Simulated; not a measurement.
Kinetic energies: the exact non-interacting value of the Kohn-Sham orbitals and orbital-free approximations, as 100 (|E| - |E exact|)/|E exact|, negative where the magnitude is too small. Species: P3+ [Ne] 3s2; P [Ne] 3s2 3p3; N3+ [He] 2s2; Bh [Rn] 5f14 6d5 7s2; Fr+ [Rn]. All-electron calculation, non-relativistic Kohn-Sham, exchange-only B88, spin-polarised, spherical densities, point nucleus. Program: a radial shooting solver on a logarithmic mesh with Libxc functionals. Every spin shell is full or empty, so the densities are truly spherical. Functionals are evaluated on that one density, not self-consistently.

functional           P3+        P      N3+       Bh      Fr+
exact (hartree)  338.567  340.711  51.0727  36734.5  22475.8
Thomas-Fermi       -7.44    -7.38   -10.59    -4.19    -4.48
von Weizsacker    -37.48   -38.10   -10.09   -67.91   -65.59
TF + vW/9          -0.50    -0.50    -0.60    -0.62    -0.65
LC94               +0.18    +0.18    -0.58    +0.04    +0.04
revAPBEK           +0.69    +0.69    +0.23    +0.17    +0.19
Perdew 92          -0.48    -0.49    -0.58    -0.62    -0.65
Thakkar            0.00    -0.01    -0.38    -0.85    -0.79
Pearson            -1.65    -1.60    -4.70    -0.75    -0.80
LKT               +31.78   +31.36   +51.11   +14.28   +15.43
PG1               +25.82   +25.44   +43.86   +11.10   +12.02
Ernzerhof          +0.18    +0.15    +1.36    -0.45    -0.45

Timing: 5 timed runs behind this took 0.13 to 0.53 s of wall time each (median 0.2 s), on one thread (processor not recorded).
